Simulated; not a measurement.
Fr, configuration [Rn] 7s1. Method: scalar-relativistic Kohn-Sham, PBE, spin-polarised, spherical densities, finite nucleus; open shells are filled with parallel spins first (spin-orbit coupling, left out, can overturn this in heavy ions); Fermi nuclear charge, rms radius 5.6951 fm; computed with a radial shooting solver on a logarithmic mesh with Libxc functionals.

Radial electron density D(r) = 4 pi r^2 rho(r):

```
   r/bohr * D(r) (the largest magnitude, 167, reaches the edge; | marks zero)
 0.002538 |                 *
 0.003524 |                       *
 0.004892 |                               *
 0.006791 |                                     *
 0.009427 |                                        *
  0.01309 |                                      *
  0.01817 |                                   *
  0.02522 |                                      *
  0.03501 |                                                 *
   0.0486 |                                                      *
  0.06746 |                                             *
  0.09365 |                                            *
     0.13 |                                                   *
   0.1805 |                                     *
   0.2505 |                               *
   0.3478 |                                   *
   0.4828 |                   *
   0.6702 |          *
   0.9303 |       *
    1.291 |   *
    1.793 | *
    2.489 |*
    3.455 *
    4.796 *
    6.658 *
    9.242 *
    12.83 *
```

D(r) has 4 maxima, at r = 0.00958, 0.0459, 0.127, 0.321 bohr, and minima at 0.0189, 0.0811, 0.228 bohr, inside which lie 1.86, 10.91, 30.04 electrons.

The calculation behind this took 3.9 s (wall time) on one thread (processor not recorded).
